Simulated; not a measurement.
Reactions of BF$_{3}$H$_{2}$Si (`B[Si](F)(F)F`).

Calculated with an electronic-structure code (gas phase, PBE0-D4/def2-TZVP geometries, no zero-point term in ΔE). CCSD(T)/CBS is the MP2 limit (def2-TZVPP, def2-QZVPP) plus CCSD(T) − MP2 in def2-TZVPP, frozen cores. This one scheme is used for every species, atoms too. DFT in def2-TZVPP. No spin–orbit coupling; open shells (•) take unrestricted orbitals. Spin–orbit coupling would lower the free atoms: a little for B, F, Si. Bonds to Ga are less sure, by a few kJ/mol each and by 10 to 20 or more in all where they break to atoms, as the def2 sets lack core-valence functions. Scalar relativity is left out up to krypton. Each species was taken in one conformer, which may not be the lowest. Close contacts that the SMILES don't draw, and that count in the energies: H···Al 1.99 Å in `B[NH][AlH][Cl]`.

```
                                                                       reaction  CCSD(T)/CBS(def2) (kcal/mol)
`B[Si](F)(F)F` + `[F][Ga]([F])[SiH3]` → `B[Si](F)(F)[SiH3]` + `[F][Ga]([F])[F]`                          36.6
            `B[Si](F)(F)F` + `[NH2][AlH][Cl]` → `B[NH][AlH][Cl]` + `F[SiH](F)F`                             ?
                                        `B[Si](F)(F)F` → B• + 3 F• + 2 H• + Si•                         673.6
              `B[Si](F)(F)F` + `C[B](F)[AlH2]` → `F[Si](F)(F)[AlH2]` + `BB(C)F`                          -8.5
                  `B[Si](F)(F)F` + `O[SiH](O)O` → `O[SiH](O)O[Si](F)(F)F` + BH₃                         -37.0
                                               `B[Si](F)(F)F` → `BF` + `F[Si]F`                          31.8
                                       `B[Si](F)(F)F` + H₂ → `B[SiH](F)F` + H–F                          34.3
                `B[Si](F)(F)F` + `C[SiH](F)CS` → `F[Si](F)(F)S` + `BC[SiH](C)F`                             ?
                   `B[Si](F)(F)F` + `C[SiH](F)P` → `BP[SiH](C)F` + `F[SiH](F)F`                             ?
                                    `B[Si](F)(F)F` + H₂O → `B[Si](O)(F)F` + H–F                           9.0
```

Fill in the missing values. (Best estimate.)

The program gave: `B[Si](F)(F)F` + `[NH2][AlH][Cl]` → `B[NH][AlH][Cl]` + `F[SiH](F)F`: -35.9 kcal/mol; `B[Si](F)(F)F` + `C[SiH](F)CS` → `F[Si](F)(F)S` + `BC[SiH](C)F`: -37.5 kcal/mol; `B[Si](F)(F)F` + `C[SiH](F)P` → `BP[SiH](C)F` + `F[SiH](F)F`: -17.8 kcal/mol.

Largest T1 diagnostic: 0.015, for `F[Si]F`.

Wall times of runs on species here (2 to 13 atoms): PBE0-D4/def2-TZVPP single point (25 runs), 0.05 to 4.6 s each on 2 to 4 threads, plus one NVIDIA H100 GPU for one of the runs; MP2/def2-QZVPP single point (19 runs), 3.3 to 41 s each on 2 to 4 threads, plus one NVIDIA H100 GPU for one of the runs; PBE0-D4/def2-TZVP relaxation (25 runs), 0.15 s to 2.5 min each on 2 to 4 threads, plus one NVIDIA H100 GPU for one of the runs; PBE0-D4/def2-TZVP vibrational analysis (23 runs), 0.15 s to 2.9 min each on 2 to 4 threads, plus one NVIDIA H100 GPU for one of the runs. They ran on various AMD EPYC, Arm Neoverse and Intel Xeon processors (where recorded). Some hosts and some GPUs were shared, and the program was a development build.
